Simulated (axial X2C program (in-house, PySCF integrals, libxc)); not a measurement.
## How the levels of BrDsBr (d8 s0 orbitals) move with the bond length

Computed with an in-house all-electron X2C program for linear molecules (integrals from PySCF): two-component X2C with atomic mean-field Coulomb and Gaunt terms, basis Br dyall-v3z, Ds dyall-v3z (cores contracted in-house). Orbitals come from Hartree–Fock averaged over the configuration Ds d8 s0; CI then distributes these electrons over the d, s shells of Ds.

At Br–Ds–Br held linear, both bonds 2.423 Å:

| Ω | energy (cm⁻¹) | g∥ | configuration |
| --- | --- | --- | --- |
| 4 | 0 | 9.88 | 100% d8 |
| 0 | 1584 | 0.00 | 100% d8 |
| 1 | 3272 | 2.51 | 100% d8 |
| 1 | 5532 | 2.66 | 100% d8 |
| 2 | 6429 | 5.19 | 100% d8 |
| 3 | 7064 | 6.75 | 100% d8 |
| 0 | 8900 | 0.00 | 100% d8 |
| 2 | 12828 | 4.35 | 100% d8 |
| 3 | 17824 | 7.11 | 100% d8 |
| 0 | 18184 | 0.00 | 100% d8 |
| 1 | 19846 | 2.28 | 100% d8 |
| 0 | 21646 | 0.00 | 100% d8 |
| 2 | 21693 | 4.37 | 100% d8 |
| 0 | 22131 | 0.00 | 100% d8 |

g∥ is the magnitude of 2⟨Lz + ge Sz⟩ for the +Ω component. The lowest 14 levels at most are listed.

At Br–Ds–Br held linear, both bonds 2.338 Å:

```json
{"Ω": "4", "energy (cm⁻¹)": "0", "g∥": "9.89", "configuration": "100% d8"}
{"Ω": "0", "energy (cm⁻¹)": "1243", "g∥": "0.00", "configuration": "100% d8"}
{"Ω": "1", "energy (cm⁻¹)": "3245", "g∥": "2.54", "configuration": "100% d8"}
{"Ω": "1", "energy (cm⁻¹)": "5352", "g∥": "2.72", "configuration": "100% d8"}
{"Ω": "2", "energy (cm⁻¹)": "6679", "g∥": "5.22", "configuration": "100% d8"}
{"Ω": "3", "energy (cm⁻¹)": "7521", "g∥": "6.58", "configuration": "100% d8"}
{"Ω": "0", "energy (cm⁻¹)": "10134", "g∥": "0.00", "configuration": "100% d8"}
{"Ω": "2", "energy (cm⁻¹)": "12173", "g∥": "4.34", "configuration": "100% d8"}
{"Ω": "0", "energy (cm⁻¹)": "18012", "g∥": "0.00", "configuration": "100% d8"}
{"Ω": "3", "energy (cm⁻¹)": "18649", "g∥": "7.22", "configuration": "100% d8"}
{"Ω": "1", "energy (cm⁻¹)": "20201", "g∥": "2.23", "configuration": "100% d8"}
{"Ω": "0", "energy (cm⁻¹)": "21066", "g∥": "0.00", "configuration": "100% d8"}
{"Ω": "2", "energy (cm⁻¹)": "21843", "g∥": "4.46", "configuration": "100% d8"}
{"Ω": "0", "energy (cm⁻¹)": "21922", "g∥": "0.00", "configuration": "100% d8"}
```

The lowest level lies 934 cm⁻¹ above the lowest at the first distance.

(1) How does the gap from the lowest to the fifth level change between the two distances?

There is no dynamic correlation: spin–orbit spacings and, for f shells, spacings inside one term are the most reliable numbers, splittings between terms come out too wide, and energies between configurations are not reliable, so the lowest level need not be the ground state of the molecule. For d shells the ligand-field splittings (σ, π, δ) and their order can be off by a thousand cm⁻¹ or more. At most 4 roots were kept for each Ω > 0 (twice that for Ω = 0) within 3.2 eV of the lowest, so higher up levels can be missing between those listed; levels with Ω > 0 are doubly degenerate and listed once, Ω = 0 levels singly. Some active spinors are only partly of the character that their shell is named for, so the shell names and counts are nominal. States that fill the shells left empty in the average are placed too high. The molecule was held linear; bending was not examined.

Answers

(1) From 6429 to 6679 cm⁻¹, a factor of 1.04.

Time and hardware: of two timed runs behind this (inputs of 3 atoms), the shorter needed 13 s of wall time and the longer 19 s, on one thread of Arm Neoverse N1. The hosts were shared with other jobs.
